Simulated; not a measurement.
Results of a calculation; reference values are marked as such.
Md2+, configuration [Rn] 5f13 (the NIST ground configuration). Level of theory: scalar-relativistic Kohn-Sham, r2SCAN, spin-unpolarised, spherical densities, finite nucleus; meta-GGA in the generalised Kohn-Sham scheme; Fermi nuclear charge, rms radius 5.89 fm (estimated from 0.836 A^(1/3) + 0.57 fm) (a radial shooting solver on a logarithmic mesh with Libxc functionals).

Radial electron density D(r) = 4 pi r^2 rho(r):

```
   r/bohr * D(r) (the largest magnitude, 203, reaches the edge; | marks zero)
0.0004954 |   *
0.0005722 |    *
0.0006661 |     *
0.0007693 |      *
0.0008884 |        *
 0.001034 |         *
 0.001194 |           *
 0.001379 |             *
 0.001593 |                *
 0.001855 |                  *
 0.002142 |                     *
 0.002474 |                        *
  0.00288 |                           *
 0.003326 |                              *
 0.003841 |                                 *
 0.004471 |                                    *
 0.005164 |                                      *
 0.005964 |                                       *
 0.006887 |                                        *
 0.008018 |                                       *
  0.00926 |                                      *
  0.01069 |                                     *
  0.01245 |                                   *
  0.01438 |                                  *
   0.0166 |                                   *
  0.01933 |                                     *
  0.02232 |                                         *
  0.02578 |                                              *
  0.02978 |                                                   *
  0.03466 |                                                      *
  0.04003 |                                                      *
  0.04623 |                                                   *
  0.05382 |                                              *
  0.06216 |                                           *
  0.07178 |                                            *
  0.08357 |                                                *
  0.09651 |                                                    *
   0.1115 |                                                     *
   0.1287 |                                               *
   0.1499 |                                       *
   0.1731 |                                  *
   0.1999 |                                   *
   0.2327 |                                       *
   0.2687 |                                       *
   0.3103 |                                 *
   0.3613 |                       *
   0.4172 |                *
   0.4819 |              *
   0.5565 |              *
   0.6479 |             *
   0.7482 |           *
   0.8641 |        *
    1.006 |      *
    1.162 |    *
    1.342 |   *
    1.562 |  *
    1.804 | *
    2.083 |*
    2.406 *
    2.801 *
    3.235 *
    3.736 *
    4.349 *
    5.022 *
```

D(r) has 5 maxima, at r = 0.00700, 0.0367, 0.105, 0.252, 0.570 bohr, and minima at 0.0148, 0.0652, 0.182, 0.510 bohr, inside which lie 1.82, 10.72, 30.29, 63.32 electrons.

The calculation behind this took 0.22 s on one thread (processor not recorded).
